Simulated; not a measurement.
The lutetium ion Lu3+, configuration [Xe] 4f14. Method: scalar-relativistic Kohn-Sham, PBE, spin-polarised, spherical densities, finite nucleus; Fermi nuclear charge, rms radius 5.37 fm; computed with a radial shooting solver on a logarithmic mesh with Libxc functionals.

X-ray form factor f0, the Fourier transform of the density (f0(0) = 68):

sin(theta)/lambda (1/angstrom),f0 (electrons)
0.05,67.419
0.1,65.757
0.15,63.228
0.2,60.121
0.25,56.726
0.3,53.282
0.4,46.828
0.5,41.304
0.6,36.662
0.8,29.327
1,23.965
1.25,19.492
1.5,16.725
2,13.217

Cost: the calculation behind this took 0.39 s of wall time on one thread of Arm Neoverse N1. The host was shared with other jobs.
